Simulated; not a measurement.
C5H3NNbO5, that is [Nb(NH3)(CO)5]- with one electron fewer. Total charge 0; doublet. Geometry r2SCAN-D4/def2-SVP, that of the charge -1 singlet; atoms count from 1.

```xyz
15

Nb   -0.0424    0.2665   -0.1058
N     0.3072   -1.9655    0.7943
H     0.7822   -2.5542    0.1117
H    -0.5728   -2.4198    1.0323
H     0.8818   -1.9455    1.6351
C    -0.3199    2.1379   -0.8820
O    -0.4777    3.2122   -1.3299
C     0.4829    1.1887    1.7203
O     0.7582    1.7650    2.7020
C    -0.6112   -0.5100   -1.9866
O    -0.9404   -0.8687   -3.0519
C    -2.0711    0.3145    0.4787
O    -3.2003    0.4174    0.7724
C     1.9644    0.4032   -0.7523
O     3.0592    0.5584   -1.1385
```

In the def2 sets Nb takes a core potential; there is no spin–orbit coupling.

Problem. Estimate the Mulliken populations from the PBE0/def2-SVP orbitals of the program.

Solution. 
```
atom  charge (e)  spin (α − β)  d electrons
 Nb1       -0.61          0.77         4.45
  N2       -0.21         -0.02            –
  H3        0.17          0.00            –
  H4        0.16          0.00            –
  H5        0.17          0.00            –
  C6        0.13          0.00            –
  O7       -0.10          0.11            –
  C8        0.15         -0.01            –
  O9       -0.08          0.04            –
 C10        0.16         -0.01            –
 O11       -0.08          0.03            –
 C12        0.15          0.00            –
 O13       -0.08          0.04            –
 C14        0.16          0.00            –
 O15       -0.08          0.04            –
```
Mulliken values and Mayer orders depend strongly on the basis.

Problem. Where does the spin sit?

Solution. Summed by element: Nb 0.77, N -0.02, H 0.00, C -0.02, O 0.26, of 1 unpaired in all. Largest on single atoms: Nb1 0.77, O7 0.11, O13 0.04.

Problem. And the Mayer bond orders between bonded heavy atoms (over 0.3)?

Solution. Nb1–N2 0.39 (2.43 Å); Nb1–C6 1.08 (2.04 Å); Nb1–C8 0.93 (2.11 Å); Nb1–C10 0.94 (2.11 Å); Nb1–C12 0.93 (2.11 Å); Nb1–C14 0.94 (2.11 Å); C6–O7 2.29 (1.17 Å); C8–O9 2.33 (1.17 Å); C10–O11 2.33 (1.17 Å); C12–O13 2.34 (1.17 Å); C14–O15 2.33 (1.17 Å).
